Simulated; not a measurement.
The numbers below are computed, except where a source is named.
Fl I, 114 electrons, occupied as [Rn] 5f14 6d10 7s1.75 7p2 7d0.25 (fractional occupations, a model configuration). Code: a radial shooting solver on a logarithmic mesh with Libxc functionals. Model: scalar-relativistic Kohn-Sham, SCAN, spin-polarised, spherical densities, finite nucleus; open shells are filled with parallel spins first (spin-orbit coupling, left out, can overturn this in heavy ions); meta-GGA in the generalised Kohn-Sham scheme; Fermi nuclear charge, rms radius 6.1 fm (estimated from 0.836 A^(1/3) + 0.57 fm).

Unscreened Slater integrals over Kohn-Sham orbitals (hartree). They are taken over the spin-up orbitals.

integral        value
F0(7d,7d)    0.041285
F2(7d,7d)    0.022014
F4(7d,7d)    0.014544
F0(7d,7p)    0.053797
F2(7d,7p)   0.0041508
G1(7d,7p)   0.0015121
G3(7d,7p)  0.00091407
F0(7d,7s)    0.053946
G2(7d,7s)  0.00018643
F0(7d,6d)    0.054005
F2(7d,6d)   0.0011030
F4(7d,6d)  0.00020286
G0(7d,6d)  8.9570e-05
G2(7d,6d)  0.00011009
G4(7d,6d)  8.8940e-05
F0(7p,7p)     0.26649
F2(7p,7p)     0.14331
F0(7p,7s)     0.31279
G1(7p,7s)     0.14711
F0(7p,6d)     0.32989
F2(7p,6d)     0.10643
G1(7p,6d)    0.048064
G3(7p,6d)    0.037600
F0(7s,7s)     0.41430
F0(7s,6d)     0.46987
G2(7s,6d)     0.15842
F0(6d,6d)     0.58390
F2(6d,6d)     0.31125
F4(6d,6d)     0.20920

Derived for the open shells (J is the average intra-shell exchange parameter used in DFT+U). 7p: J = F2/5 = 0.02866 hartree. 7d: Racah B = F2/49 - 5 F4/441 = 0.0002844 hartree, C = 35 F4/441 = 0.001154 hartree, C/B = 4.06, F4/F2 = 0.661, J = (F2 + F4)/14 = 0.002611 hartree.

Timing: the run behind this took 0.64 s of wall time on one thread (processor not recorded).
